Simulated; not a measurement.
Reactions of `C[O][Mg][CH3]`.

Gas-phase electronic energies from the program, PBE0-D4/def2-TZVP geometries. CCSD(T)/CBS adds triple-zeta CCSD(T) − MP2 to the extrapolated MP2 energy (def2 sets, frozen cores). This one scheme is used for every species. def2 core potentials past Kr. For Cd, Mg, Y outer-core shells are correlated without core-valence functions, which leaves a few kJ/mol of doubt a bond. One conformer a species, not always the lowest.

(1) Order these by ΔE at CCSD(T)/CBS, lowest first. (Estimate.)
A. `C[O][Mg][CH3]` + `O=CO[SiH3]` → `C[O][Mg][O][SiH3]` + acetaldehyde
B. `C[O][Mg][CH3]` + `C[CH2][Cd][NH2]` → `C[O][Mg][NH2]` + `C[CH2][Cd][CH3]`
C. `C[O][Mg][CH3]` + HCl → `[CH3][Mg][Cl]` + CH₃OH
D. `C[O][Mg][CH3]` + `[OH][Y]([OH])[OH]` → `C[O][Y]([OH])[OH]` + `[CH3][Mg][OH]`

Largest T1 diagnostic: 0.016, for `O=CO[SiH3]`.

Answers

(1) A (-128.4 kJ/mol), C (-82.2 kJ/mol), B (-46.9 kJ/mol), D (-3.2 kJ/mol).

Wall-clock times of runs on species here: PBE0-D4/def2-TZVP vibrational analysis (13 runs), 1.5 s to 2.6 min each. They ran on 2 to 4 threads of various Arm Neoverse and Intel Xeon processors (where recorded). Some shared hosts; development build.
